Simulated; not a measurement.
Cm+, configuration [Rn] 5f7 7s2. Calculated with a radial shooting solver on a logarithmic mesh with Libxc functionals: scalar-relativistic Kohn-Sham, BLYP, spin-polarised, spherical densities, finite nucleus; open shells are filled with parallel spins first (spin-orbit coupling, left out, can overturn this in heavy ions); Fermi nuclear charge, rms radius 5.8153 fm.

Radial electron density D(r) = 4 pi r^2 rho(r):

r (bohr),D(r) (e/bohr),spin D(r)
0.0005249,11.96,-0.00000194
0.0007229,18.30,-0.00000295
0.0009876,27.24,-0.00000439
0.00136,40.08,-0.00000650
0.001858,56.83,-0.00000937
0.002559,78.24,-0.0000135
0.003524,102.3,-0.0000198
0.004814,124.1,-0.0000306
0.006629,138.5,-0.0000539
0.009056,139.3,-0.000107
0.01247,128.7,-0.000236
0.01704,123.2,-0.000526
0.02346,143.0,-0.00120
0.03231,180.3,-0.00252
0.04415,188.3,-0.00313
0.06079,157.9,0.0121
0.08305,160.4,0.112
0.1144,185.3,0.483
0.1575,139.0,1.24
0.2152,119.9,1.75
0.2963,132.7,0.953
0.4048,75.06,-0.0281
0.5575,46.10,2.07
0.7678,37.76,6.02
1.049,21.32,6.54
1.444,12.03,3.76
1.973,5.276,1.26
2.718,1.776,0.249
3.713,0.7573,0.0194
5.113,0.2136,-0.00989
7.041,0.02137,-0.00214
9.619,0.0005852,-0.0000918

D(r) has 4 maxima, at r = 0.00784, 0.0398, 0.112, 0.274 bohr, and minima at 0.0161, 0.0702, 0.195 bohr, inside which lie 1.82, 10.78, 30.15 electrons.

Time and hardware: the run behind this took 0.43 s of wall time on one thread (processor not recorded).
